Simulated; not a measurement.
Results of a calculation; reference values are marked as such.
The actinium anion Ac- inside a hard spherical wall (all orbitals vanish at R), configuration held at [Rn] 6d2 7s2 and not refilled when levels cross. Level of theory: scalar-relativistic Kohn-Sham, PBEsol, spin-unpolarised, spherical densities, finite nucleus; Fermi nuclear charge, rms radius 5.6697 fm (a radial shooting solver on a logarithmic mesh with Libxc functionals). Eigenvalues in eV, with the zero of energy where the potential of the charges vanishes at infinity; a dash marks a level that is unbound or too diffuse for the functional's potential to be trusted. A positive occupied level is held by the wall or, in an anion where self-interaction has pushed it up, behind a barrier. The pressure on the wall is -dE/dV.

R (bohr)  E (hartree)  kinetic (hartree)    e(6s)    e(6p)   e(7s)  e(7p, empty)   e(6d)  e(7d, empty)  pressure (GPa)
20        -25685.0571          29779.951  -36.045  -15.648  -0.166         1.672   1.716         2.459         0.00198
15        -25685.0543          29779.951  -35.684  -15.293   0.081         2.049   2.010         3.676          0.0106
12        -25685.0480          29779.973  -35.221  -14.841   0.386         2.554   2.386         5.164          0.0657
10        -25685.0328          29780.039  -34.514  -14.155   0.878         3.351   2.962         7.142           0.309
8         -25684.9775          29780.264  -32.958  -12.666   2.121         5.317   4.276        11.326            1.87
7         -25684.9016          29780.547  -31.569  -11.360   3.465         7.423   5.535        15.330            5.19
6         -25684.7330          29781.152  -29.471   -9.426   5.988        11.338   7.625        22.109            16.4
3.5       -25681.1943          29794.378  -13.132    6.618  41.737        59.920  29.700        88.913             966
1.5       -25541.9014          30215.148   245.10   319.47  700.04        789.89  415.14        885.69          389000

Timing: 9 timed runs behind this took 0.15 to 0.2 s of wall time each (median 0.16 s), on one thread (processor not recorded).
